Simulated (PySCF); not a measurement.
Structure problem from calculated spectra and properties.

Formula: CH6FNSi.

| Quantity | Value |
| --- | --- |
| UV, strongest line | among the 10 lowest singlet transitions: S7 at 8.54 eV (145 nm, f = 0.109) [TDDFT CAM-B3LYP/def2-SVPD] |
| Triplet | lowest triplet excitation (Tamm–Dancoff): 5.63 eV [TDA CAM-B3LYP/def2-SVPD] |
| Dipole | 2.19 D [CAM-B3LYP/def2-SVPD] |
| Rotational structure | rotational constants A, B, C: 18.306, 3.046, 2.741 GHz [PBE0-D3(BJ)/def2-SVP] |
| 13C NMR | chemical shifts (computed TMS as zero) by class: 25.7 (1 C) ppm [GIAO PBE0/pcSseg-1] |
| XPS | Si2p3/2 108.1, C1s 292.0, N1s 404.8, F1s 692.3, Si1s 1848.1 eV [ΔSCF SCAN, pcX-2 on the ionised atom, pcseg-1 elsewhere, spin-free X2C, 2p3/2 from a spin–orbit splitting computed afterwards within the 2p shell] |

Electronic properties: PySCF, gas phase, density fitting. Levels stand in brackets. Isolated species at its PBE0-D3(BJ)/def2-SVP geometry (one conformer only). NMR classes are plain means over equivalent atoms (diastereotopic ones count apart unless rotation or inversion swaps them), as if these changed places fast.

**Question.** Give a SMILES that accounts for the data.

**Answer.** Numbering: `[CH3:1][NH:2][SiH2:3][F:4]`. Its formula, CH6FNSi, gives 0 degrees of unsaturation, so no ring and no π bond. The one carbon: N-methyl carbon [C1] (25.7 ppm). The core levels belong to: Si2p3/2 108.1 eV, fluorine-bound silicon [Si3]; C1s 292.0 eV, N-methyl carbon [C1]; N1s 404.8 eV, silicon-bound nitrogen [N2]; F1s 692.3 eV, silicon-bound fluorine [F4]; Si1s 1848.1 eV, fluorine-bound silicon [Si3]. By its constants the optimised geometry is an asymmetric top. Structure: `CN[SiH2]F`. The assignments are read from this structure; whether some other isomer fits the data as well wasn't checked.

Conformer computed: `[CH3:1][NH:2][SiH2:3][F:4]`: C1–N2–Si3–F4 180°.

Cost: 4 timed runs behind this (inputs of 10 atoms) took 5.8 to 18 s of wall time each, on one thread (processor not recorded). Of these: PBE0/pcSseg-1 NMR shielding, 5.8 s; PBE0-D3(BJ)/def2-SVP geometry optimisation, 11 s; TDDFT CAM-B3LYP/def2-SVPD, 18 s. The times give a sense of scale, and aren't a controlled comparison.
